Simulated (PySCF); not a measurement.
A GIAO shielding run with PySCF 2.14 (density fitting, non-relativistic, gas phase) on `C[Si@@H]([SiH3])[SiH2][C@@H](F)C=O`, C3H11FOSi3:

```
$ OMP_NUM_THREADS=1 python probes_run.py task.json out

{"job": {"kind": "nmr", "xc": "PBE0", "basis": "pcSseg-1"}, "charge": 0, "multiplicity": 1}
C     -2.656913    -0.817784     0.540739
Si    -1.128361    -0.204385    -0.425953
Si    -0.893926     2.107589    -0.179839
Si     0.673433    -1.491080     0.306769
C      2.262620    -0.685230    -0.504454
F      2.018917    -0.528958    -1.859362
C      2.514477     0.611016     0.132527
O      2.893617     0.759393     1.266606
H     -2.564135    -0.610687     1.603185
H     -2.801736    -1.888239     0.428746
H     -3.562244    -0.329932     0.192302
H     -1.395038    -0.564616    -1.836867
H     -0.073627     2.433979     0.989102
H     -2.183529     2.781778     0.001516
H     -0.257629     2.718072    -1.349822
H      1.003562    -1.502953     1.734235
H      0.781385    -2.890637    -0.136188
H      3.109105    -1.364051    -0.401528
H      2.250217     1.475977    -0.509177
```

Hardware: 1 thread of an Arm Neoverse N1, shared host. The job also computes population analyses, field gradients.

**Question.** How large is the calculation?

**Answer.** 88 electrons, 212 basis functions and 1172 auxiliary functions.

**Question.** How long does it take, and how much memory does it need?

**Answer.** 76 s of wall time, with 14 SCF cycles and 5 response iterations; peak memory 0.94 GiB. Times on a shared host scatter by some tens of per cent.
